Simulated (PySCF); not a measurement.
Input for PySCF:
```python
from pyscf import gto, scf

mol = gto.Mole()
mol.atom = '''
    B    -0.00000000   -0.00000000    0.00000000
    I     2.06079460   -0.36066386   -0.61755843
    I    -0.76527340   -0.90866053    1.82948732
    I    -1.29552119    1.26932438   -1.21192889
'''
mol.basis = 'def2-svp'
mol.ecp = {'I': 'def2-svp'}
mol.spin = 2
mol.verbose = 4
mol.build()

mf = scf.UHF(mol)
mf = mf.density_fit(auxbasis='def2-universal-jkfit')
mf.kernel()
mf.analyze()
```

What does this run give for the number of basis functions, total energy, <S^2>, dipole moment, HOMO energy, nuclear repulsion energy?


```yaml
number_of_basis_functions: 92
total_energy: -914.474313 Ha
"<S^2>": 2.027
dipole_moment: 0.00 D
HOMO energy: -4.51 eV
nuclear_repulsion_energy: 353.5834 Eh
```

These values belong to a triplet (`mol.spin = 2`), an excited state of BI3, whose ground state is a closed-shell singlet. The SCF solution isn't shown to be the lowest triplet either.
